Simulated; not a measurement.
Cartesian coordinates (Å):
SMILES: COc1cccc2cccc-2c1
```xyz
22

C     -3.3854     0.9296     0.0240
O     -2.7795    -0.2402    -0.4409
C     -1.4328    -0.3996    -0.3539
C     -1.0217    -1.6405    -0.8746
C      0.2430    -2.1977    -0.9799
C      1.4823    -1.6737    -0.5919
C      1.7529    -0.4512     0.0014
C      3.0214     0.0318     0.3740
C      2.8562     1.3010     0.9370
C      1.4953     1.6571     0.9386
C      0.7635     0.6071     0.3695
C     -0.6207     0.5928     0.1983
H     -3.0304     1.8260    -0.5159
H     -4.4620     0.8149    -0.1568
H     -3.2234     1.0813     1.1064
H     -1.8565    -2.2401    -1.2491
H      0.2727    -3.1926    -1.4331
H      2.3525    -2.3113    -0.7811
H      3.9604    -0.5041     0.2397
H      3.6649     1.9263     1.3202
H      1.0709     2.5875     1.3152
H     -1.1237     1.4954     0.5528
```
Charge 0, spin multiplicity 1.

Computed with frozen-core CCSD(T)/cc-pVDZ // PBE0-D4/def2-SVP. The restricted HF reference is unstable towards unrestricted orbitals.

```json
{
  "HF energy": "-497.19609 Ha",
  "MP2 correlation energy": "-1.63714 Ha"
}
```

Problem. Estimate the CCSD correlation energy, the (T) correction, the total energy and the T1 diagnostic.

Solution. 
```json
{
  "CCSD correlation energy": "-1.69254 Ha",
  "(T) correction": "-0.07849 Ha",
  "CCSD(T) total energy": "-498.96712 Ha",
  "T1 diagnostic": "0.013"
}
```
